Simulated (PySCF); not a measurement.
Parent: `[O:1]=[c:2]1[cH:3][cH:4][cH:5][cH:6][cH:7][c:8]1[Cl:9]`, C7H5ClO.

Method used: PBE0-D3(BJ)/def2-SVP geometry optimisation, gas phase (PySCF 2.14.0). One conformer each, not checked by frequencies here.

```csv
coordinate of the parent,value
O1=C2,1.218 Å
C2–C3,1.465 Å
C3–C4,1.361 Å
C4–C5,1.426 Å
C5–C6,1.364 Å
C6–C7,1.425 Å
C7–C8,1.366 Å
C8–Cl9,1.722 Å
C2–C8,1.489 Å
O1–C2–C3,119.6°
O1–C2–C8,120.2°
C3–C2–C8,120.2°
C2–C3–C4,132.9°
C3–C4–C5,129.9°
C4–C5–C6,127.2°
C5–C6–C7,128.8°
C6–C7–C8,130.5°
C7–C8–Cl9,117.0°
C2–C8–C7,130.5°
C2–C8–Cl9,112.5°
```

Q: How does the shared frame change in `[O:1]=[c:2]1[cH:3][cH:4][c:5]([OH:6])[cH:7][cH:8][c:9]1[Cl:10]` with C4–C5–O6–H 180°, C7H5ClO2? Atoms pair as O1 = O1, C2 = C2, C3 = C3, C4 = C4, C5 = C5, C6 = C7, C7 = C8, C8 = C9, Cl9 = Cl10 (parent first).

A: 
```
   parent    relative  value in the relative  change
    O1=C2       O1=C2                1.219 Å  +0.001
    C2–C3       C2–C3                1.471 Å  +0.006
    C3–C4       C3–C4                1.355 Å  -0.006
    C4–C5       C4–C5                1.434 Å  +0.008
    C5–C6       C5–C7                1.372 Å  +0.008
    C6–C7       C7–C8                1.418 Å  -0.007
    C7–C8       C8–C9                1.368 Å  +0.002
   C8–Cl9     C9–Cl10                1.727 Å  +0.005
    C2–C8       C2–C9                1.477 Å  -0.012
 O1–C2–C3    O1–C2–C3                 118.9°    -0.7
 O1–C2–C8    O1–C2–C9                 121.2°    +1.0
 C3–C2–C8    C3–C2–C9                 119.9°    -0.3
 C2–C3–C4    C2–C3–C4                 133.7°    +0.8
 C3–C4–C5    C3–C4–C5                 129.9°     0.0
 C4–C5–C6    C4–C5–C7                 126.1°    -1.1
 C5–C6–C7    C5–C7–C8                 128.8°     0.0
 C6–C7–C8    C7–C8–C9                 131.7°    +1.2
C7–C8–Cl9  C8–C9–Cl10                 117.1°    +0.1
 C2–C8–C7    C2–C9–C8                 129.9°    -0.6
C2–C8–Cl9  C2–C9–Cl10                 113.0°    +0.5
```

Of the parent's bonds, C2–C8 changes most (-0.012 Å). Bonds of the relative outside the shared frame: C5–O6 1.344 Å. Point group Cs → Cs.

Timing: of two timed runs behind this (PBE0-D3(BJ)/def2-SVP geometry optimisation; inputs of 14 to 15 atoms), the shorter took 90 s of wall time and the longer 1.9 min, on one thread of AMD EPYC 7R43. The hosts were shared with other jobs.
